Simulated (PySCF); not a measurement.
Species: C4H5BF2.
SMILES with atom numbers: `[CH2:1]=[CH:2]/[CH:3]=[CH:4]\[B:5]([F:6])[F:7]` (hydrogens: H8, H9 on C1; H10 on C2; H11 on C3; H12 on C4)

Torsions of this conformer, `[CH2:1]=[CH:2]/[CH:3]=[CH:4]\[B:5]([F:6])[F:7]`: C1–C2–C3–C4 180°, C3–C4–B5–F6 180°.

The closed-shell ground state was solved at several levels (PySCF, density fitting, gas phase, non-relativistic). One conformer (not necessarily the lowest) at the GFN2-xTB geometry, without solvent, vibrations or thermal averaging.

```csv
level,basis functions,total energy (Eh),HOMO (eV),LUMO (eV),gap (eV),dipole (D)
PBE0/pcSseg-1,144,-379.6129,-7.42,-2.03,5.39,2.66
CAM-B3LYP/def2-SVPD,186,-379.6475,-8.64,-0.98,7.66,2.71
```

Estimate the row for B3LYP/pcJ-1, a basis of 239 functions; the other rows only guide the guess.

Total energy -380.0864 Eh, HOMO -7.18 eV, LUMO -2.19 eV, gap 4.99 eV, dipole 2.66 D.

Over all these levels, which gives the widest orbital gap and which the narrowest?

CAM-B3LYP/def2-SVPD (range-separated hybrid) has the widest, 7.66 eV, and B3LYP/pcJ-1 (global hybrid, 20 % exact exchange) the narrowest, 4.99 eV. Functional and basis both differ between the two, so the spread mixes both effects.

How far do the dipole and the HOMO energy spread over the levels?

The dipole runs from 2.66 to 2.71 D (mean 2.68 D) and the HOMO from -8.64 to -7.18 eV.

Wall-clock times with 12 atoms in the input: TDDFT CAM-B3LYP/def2-SVPD, 26 s; PBE0/pcSseg-1 NMR shielding, 27 s; B3LYP/pcJ-1 indirect spin-spin coupling, 64 s. They ran on one thread (processor not recorded). Each time covers all that its run computed.
